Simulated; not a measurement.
Values are calculated unless marked as measured or tabulated.
Species: Rf3+. Configuration: [Hg] 5f14 6p5.5 7s1 6d0.5 (fractional occupations, a model configuration). Level of theory: scalar-relativistic Kohn-Sham, BLYP, spin-unpolarised, spherical densities, point nucleus (a radial shooting solver on a logarithmic mesh with Libxc functionals).

Unscreened Slater integrals over Kohn-Sham orbitals (hartree).

\begin{tabular}{lr}
integral & value \\ \hline
F0(6d,6d) & 0.42869 \\
F2(6d,6d) & 0.23013 \\
F4(6d,6d) & 0.15388 \\
F0(6d,7s) & 0.36877 \\
G2(6d,7s) & 0.14099 \\
F0(6d,5f) & 0.53222 \\
F2(6d,5f) & 0.16132 \\
F4(6d,5f) & 0.081939 \\
G1(6d,5f) & 0.073028 \\
G3(6d,5f) & 0.058868 \\
G5(6d,5f) & 0.045529 \\
F0(6d,6p) & 0.49633 \\
F2(6d,6p) & 0.23863 \\
G1(6d,6p) & 0.26213 \\
G3(6d,6p) & 0.16469 \\
F0(7s,7s) & 0.33576 \\
F0(7s,5f) & 0.42306 \\
G3(7s,5f) & 0.023922 \\
F0(7s,6p) & 0.40224 \\
G1(7s,6p) & 0.050306 \\
F0(5f,5f) & 0.97579 \\
F2(5f,5f) & 0.48753 \\
F4(5f,5f) & 0.32020 \\
F6(5f,5f) & 0.23592 \\
F0(5f,6p) & 0.72759 \\
F2(5f,6p) & 0.30584 \\
G2(5f,6p) & 0.17849 \\
G4(5f,6p) & 0.13509 \\
F0(6p,6p) & 0.62974 \\
F2(6p,6p) & 0.34535 \\
\end{tabular}

Derived for the open shells (J is the average intra-shell exchange parameter used in DFT+U). 6p: J = F2/5 = 0.06907 hartree. 6d: Racah B = F2/49 - 5 F4/441 = 0.002952 hartree, C = 35 F4/441 = 0.01221 hartree, C/B = 4.14, F4/F2 = 0.669, J = (F2 + F4)/14 = 0.02743 hartree.

Run time: the calculation behind this needed 0.32 s of wall time on one thread of Intel Xeon Platinum 8259CL. The host was shared, so the time is rough.
